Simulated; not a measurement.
Program: an electronic-structure code.

Input file:

```yaml
crystal:
  lattice:
    - [10.86, 0.0, 0.0]
    - [0.0, 10.86, 0.0]
    - [0.0, 0.0, 10.86]
  atoms:
    - { symbol: Si, position: [0.49983981, 0.00063609, -9.664e-05] }
    - { symbol: Si, position: [0.62425313, 0.12710195, 0.12440894] }
    - { symbol: Si, position: [0.7489634, 0.25125944, -0.00161582] }
    - { symbol: Si, position: [0.87315057, 0.376058, 0.1242213] }
    - { symbol: Si, position: [0.74957614, 0.00424749, 0.24972548] }
    - { symbol: As, position: [0.88824533, 0.11209978, 0.38849061] }
    - { symbol: Si, position: [-0.00038174, 0.00076389, -0.00109359] }
    - { symbol: Si, position: [0.12248605, 0.1253048, 0.12607742] }
    - { symbol: Si, position: [0.24868482, 0.24984614, 6.014e-05] }
    - { symbol: Si, position: [0.37379163, 0.3760426, 0.12452235] }
    - { symbol: Si, position: [0.49969651, 0.50071639, -0.00028815] }
    - { symbol: Si, position: [0.62445595, 0.62652023, 0.12448813] }
    - { symbol: Si, position: [0.7505608, 0.75168563, -0.00017966] }
    - { symbol: Si, position: [0.87483894, 0.87795747, 0.12587372] }
    - { symbol: Si, position: [0.24563169, 0.00127836, 0.25363469] }
    - { symbol: Si, position: [0.37401548, 0.12562663, 0.37498984] }
    - { symbol: Si, position: [0.49814374, 0.25109959, 0.24916359] }
    - { symbol: Si, position: [0.6241895, 0.37595431, 0.37315198] }
    - { symbol: Si, position: [0.74913099, 0.50193256, 0.24915419] }
    - { symbol: Si, position: [0.87477444, 0.62617946, 0.37469266] }
    - { symbol: Si, position: [0.49889375, 0.00082911, 0.49966809] }
    - { symbol: Si, position: [0.62577294, 0.12554484, 0.62269921] }
    - { symbol: Si, position: [0.7494672, 0.25088814, 0.4962232] }
    - { symbol: Si, position: [0.87486624, 0.37463435, 0.62251811] }
    - { symbol: Si, position: [0.75339944, 0.00156298, 0.74577343] }
    - { symbol: Si, position: [0.8747956, 0.12576007, 0.87434341] }
    - { symbol: Si, position: [-0.00029835, 0.50058187, -0.00019647] }
    - { symbol: Si, position: [0.12466941, 0.62675997, 0.12673722] }
    - { symbol: Si, position: [0.2498965, 0.75043721, 0.00077125] }
    - { symbol: Si, position: [0.37342588, 0.87571069, 0.12680452] }
    - { symbol: Si, position: [-0.00409673, 0.25072291, 0.24958828] }
    - { symbol: Si, position: [0.12242941, 0.37433592, 0.37485071] }
    - { symbol: Si, position: [0.2487152, 0.50061837, 0.25076169] }
    - { symbol: Si, position: [0.37498235, 0.6253159, 0.37553802] }
    - { symbol: Si, position: [0.49959674, 0.75149556, 0.25053397] }
    - { symbol: Si, position: [0.62569728, 0.87784387, 0.37485377] }
    - { symbol: Si, position: [0.12223128, 0.11666204, 0.62252974] }
    - { symbol: Si, position: [0.24541017, 0.24696565, 0.49914338] }
    - { symbol: Si, position: [0.37347942, 0.37356249, 0.62462815] }
    - { symbol: Si, position: [0.4997429, 0.5004942, 0.49960989] }
    - { symbol: Si, position: [0.62672258, 0.62677598, 0.62467851] }
    - { symbol: Si, position: [0.75323869, 0.75465903, 0.49874662] }
    - { symbol: Si, position: [0.88332114, 0.87798507, 0.6222673] }
    - { symbol: Si, position: [0.24955566, -0.00071208, 0.74973506] }
    - { symbol: Si, position: [0.37502285, 0.12497598, 0.87542551] }
    - { symbol: Si, position: [0.49952686, 0.24972794, 0.74890124] }
    - { symbol: Si, position: [0.62431641, 0.37592058, 0.87378364] }
    - { symbol: Si, position: [0.7505325, 0.50066264, 0.74883963] }
    - { symbol: Si, position: [0.87530049, 0.62534038, 0.87516178] }
    - { symbol: Si, position: [-0.00117325, 0.75463035, 0.25309569] }
    - { symbol: Si, position: [0.12188904, 0.87799883, 0.38374056] }
    - { symbol: Si, position: [-0.00040869, 0.50136671, 0.4994948] }
    - { symbol: Si, position: [0.12549963, 0.62443575, 0.62539079] }
    - { symbol: Si, position: [0.24943931, 0.75101172, 0.50114869] }
    - { symbol: Si, position: [0.37582573, 0.87504394, 0.62546031] }
    - { symbol: Si, position: [-0.00111792, 0.24717846, 0.74568144] }
    - { symbol: Si, position: [0.12462108, 0.3735679, 0.87359342] }
    - { symbol: Si, position: [0.25000387, 0.49963483, 0.750062] }
    - { symbol: Si, position: [0.37537619, 0.62511527, 0.8753955] }
    - { symbol: Si, position: [0.50067322, 0.75043624, 0.74983462] }
    - { symbol: Si, position: [0.62676875, 0.87561733, 0.87347494] }
    - { symbol: Si, position: [0.00102489, 0.75087222, 0.74930421] }
    - { symbol: Si, position: [0.12537727, 0.87481567, 0.87577932] }
magnetization:
  spin_polarized: true
basis:
  ecutwfc: 420.0
kpoints:
  mp_grid: { grid: [1, 1, 1] }
hamiltonian:
  xc: pbe
  dispersion: d3bj
  pseudopotentials: { kind: paw, paw: { folder: soft_1 } }
scf:
  occupations: { method: fermi_dirac, width: 0.02 }
  lower_state_search: "off"
  max_iter: 99
neb:
  images: 3
  f_tol: 0.05
  max_iterations: 8
  order_check: false
  final_atoms:
    - { symbol: Si, position: [0.49981627, 0.0004686, -0.00018373] }
    - { symbol: Si, position: [0.62546223, 0.12602144, 0.12546223] }
    - { symbol: Si, position: [0.74954815, 0.25045185, -0.00092161] }
    - { symbol: Si, position: [0.87397856, 0.37453777, 0.12546223] }
    - { symbol: Si, position: [0.75262354, 0.00851154, 0.25262354] }
    - { symbol: As, position: [0.98652621, 0.01347379, 0.48652621] }
    - { symbol: Si, position: [0.00013452, -0.00013452, 0.00075781] }
    - { symbol: Si, position: [0.1214096, 0.12432584, 0.12923479] }
    - { symbol: Si, position: [0.24808803, 0.24956973, 0.00127102] }
    - { symbol: Si, position: [0.3739563, 0.37500079, 0.12499921] }
    - { symbol: Si, position: [0.49973512, 0.50026488, -0.00026488] }
    - { symbol: Si, position: [0.62499921, 0.6260437, 0.12499921] }
    - { symbol: Si, position: [0.75043027, 0.75191197, 0.00127102] }
    - { symbol: Si, position: [0.87567416, 0.8785904, 0.12923479] }
    - { symbol: Si, position: [0.24892815, 7.401e-05, 0.25231204] }
    - { symbol: Si, position: [0.3757505, 0.12470838, 0.37529162] }
    - { symbol: Si, position: [0.49907839, 0.25045185, 0.24954815] }
    - { symbol: Si, position: [0.62546223, 0.37453777, 0.37397856] }
    - { symbol: Si, position: [0.74954815, 0.50092161, 0.24954815] }
    - { symbol: Si, position: [0.87529162, 0.6242495, 0.37529162] }
    - { symbol: Si, position: [0.50075781, -0.00013452, 0.50013452] }
    - { symbol: Si, position: [0.62923479, 0.12432584, 0.6214096] }
    - { symbol: Si, position: [0.75262354, 0.24737646, 0.49148846] }
    - { symbol: Si, position: [0.87567416, 0.37076521, 0.6214096] }
    - { symbol: Si, position: [0.75231204, 7.401e-05, 0.74892815] }
    - { symbol: Si, position: [0.87529162, 0.12470838, 0.8757505] }
    - { symbol: Si, position: [-0.0004686, 0.50018373, -0.00018373] }
    - { symbol: Si, position: [0.12425606, 0.62491222, 0.12620351] }
    - { symbol: Si, position: [0.2505122, 0.7494878, 0.00120835] }
    - { symbol: Si, position: [0.37508778, 0.87574394, 0.12620351] }
    - { symbol: Si, position: [-0.00851154, 0.24737646, 0.25262354] }
    - { symbol: Si, position: [0.1214096, 0.37076521, 0.37567416] }
    - { symbol: Si, position: [0.24808803, 0.49872898, 0.25043027] }
    - { symbol: Si, position: [0.37500479, 0.62499521, 0.37523587] }
    - { symbol: Si, position: [0.50127102, 0.75191197, 0.25043027] }
    - { symbol: Si, position: [0.62923479, 0.8785904, 0.37567416] }
    - { symbol: Si, position: [0.12521161, 0.12133582, 0.62521161] }
    - { symbol: Si, position: [0.24892815, 0.24768796, 0.49992599] }
    - { symbol: Si, position: [0.37508778, 0.37379649, 0.62425606] }
    - { symbol: Si, position: [0.49981627, 0.50018373, 0.4995314] }
    - { symbol: Si, position: [0.62620351, 0.62491222, 0.62425606] }
    - { symbol: Si, position: [0.75231204, 0.75107185, 0.49992599] }
    - { symbol: Si, position: [0.87866418, 0.87478839, 0.62521161] }
    - { symbol: Si, position: [0.25053259, -0.00172038, 0.75053259] }
    - { symbol: Si, position: [0.37500479, 0.12476413, 0.87500479] }
    - { symbol: Si, position: [0.50127102, 0.24956973, 0.74808803] }
    - { symbol: Si, position: [0.62499921, 0.37500079, 0.8739563] }
    - { symbol: Si, position: [0.75043027, 0.49872898, 0.74808803] }
    - { symbol: Si, position: [0.87523587, 0.62499521, 0.87500479] }
    - { symbol: Si, position: [-7.401e-05, 0.75107185, 0.25231204] }
    - { symbol: Si, position: [0.12521161, 0.87478839, 0.37866418] }
    - { symbol: Si, position: [0.00013452, 0.49924219, 0.50013452] }
    - { symbol: Si, position: [0.12581081, 0.62342532, 0.62581081] }
    - { symbol: Si, position: [0.25053259, 0.74946741, 0.50172038] }
    - { symbol: Si, position: [0.37657468, 0.87418919, 0.62581081] }
    - { symbol: Si, position: [-7.401e-05, 0.24768796, 0.74892815] }
    - { symbol: Si, position: [0.12425606, 0.37379649, 0.87508778] }
    - { symbol: Si, position: [0.2505122, 0.49879165, 0.7505122] }
    - { symbol: Si, position: [0.37525594, 0.62474406, 0.87525594] }
    - { symbol: Si, position: [0.50120835, 0.7494878, 0.7505122] }
    - { symbol: Si, position: [0.62620351, 0.87574394, 0.87508778] }
    - { symbol: Si, position: [0.00172038, 0.74946741, 0.75053259] }
    - { symbol: Si, position: [0.12581081, 0.87418919, 0.87657468] }
  n_images: 5
```

Command:

```bash
$ dft run input.yaml --threads 4 --pin off --max-ram 10240MiB --backend cpu --events-out ev --progress --plain --runs-dir out
```

**Question.** What happens when this is run?

**Answer.** The program refused the input.

```
Error: YAML parse error: error: line 153 column 3: unknown field `n_images`, expected one of images, spring, climbing, order_check, relax_end_points, f_tol, exx_force_gate, max_iterations, max_displacement, density_extrapolation, optimiser, initial_path, freeze_fraction, magnetization_jump, magnetization_bend, levels_near_fermi, parallel_images, constraints, final_atoms
   --> <input>:153:3
    |
151 |     - { symbol: Si, position: [0.00172038, 0.74946741, 0.75053259] …
152 |     - { symbol: Si, position: [0.12581081, 0.87418919, 0.87657468] …
153 |   n_images: 5
    |   ^ unknown field `n_images`, expected one of images, spring, climbing, order_check, relax_end_points, f_tol, exx_force_gate, max_iterations, max_displacement, density_extrapolation, optimiser, initial_path, freeze_fraction, magnetization_jump, magnetization_bend, levels_near_fermi, parallel_images, constraints, final_atoms
154 | checkpoint: { write: ck, compress: false, write_wavefunctions: fals…
```

Cost: a run of the PBE-D3(BJ) path search behind this (63 atoms in its input) lasted 0.02 s of wall time on 4 threads of Arm Neoverse V2. The host was shared with other jobs. The program was a development build.
